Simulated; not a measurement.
CH7BGaN, SMILES `BN[CH2][GaH2]`. The species carries charge 0 and has multiplicity 1.

```xyz
11

B    -1.414    0.523   -1.342
N    -0.231   -0.044   -0.903
C     0.624    0.432    0.166
Ga    0.911   -0.859    1.651
H    -2.017   -0.014   -2.226
H    -1.802    1.531   -0.821
H     0.080   -0.904   -1.328
H     1.607    0.737   -0.221
H     0.180    1.341    0.582
H     0.487   -2.360    1.448
H     1.575   -0.383    2.993
```

Question: List the harmonic frequencies (cm⁻¹, unscaled) at PBE0-D4/def2-TZVP. (Estimate.)

Answer: The calculation gave: 73, 111, 183, 348, 429, 446, 483, 626, 723, 746, 809, 903, 988, 1043, 1196, 1216, 1225, 1351, 1444, 1531, 1954, 1962, 2564, 2647, 3005, 3092, 3610.

Question: Is this a minimum?

Answer: Yes, all 27 modes are real.

Question: Give the ideal-gas thermochemistry at 298.15 K and 1 bar (rigid rotor, harmonic oscillator; point group C1, symmetry number 1).

Answer: Zero-point energy 207.6 kJ/mol; H(298) − E = 227.6 kJ/mol; entropy 338.8 J/(mol·K), of which translation 167.9, rotation 109.0, vibration 61.9; G(298) − E = 126.6 kJ/mol. Modes under 100 cm⁻¹ are hindered rotations or soft bends, so the harmonic entropy is rough.

Question: And at 400, 500, 600, 800 and 1000 K?

Answer: 
| T (K) | H − E (kJ/mol) | S (J/mol/K) | G − E (kJ/mol) |
| --- | --- | --- | --- |
| 400 | 239.3 | 372.3 | 90.4 |
| 500 | 252.8 | 402.2 | 51.6 |
| 600 | 267.9 | 429.8 | 10.0 |
| 800 | 302.1 | 478.9 | -81.0 |
| 1000 | 340.4 | 521.5 | -181.1 |

Wall-clock times of runs on this molecule (11 atoms): PBE0-D4/def2-TZVP relaxation, 43 s; PBE0-D4/def2-TZVP vibrational analysis, 2.3 min. They ran on 4 threads of Arm Neoverse V2. The hosts were shared, so the times are rough. The program was a development build.
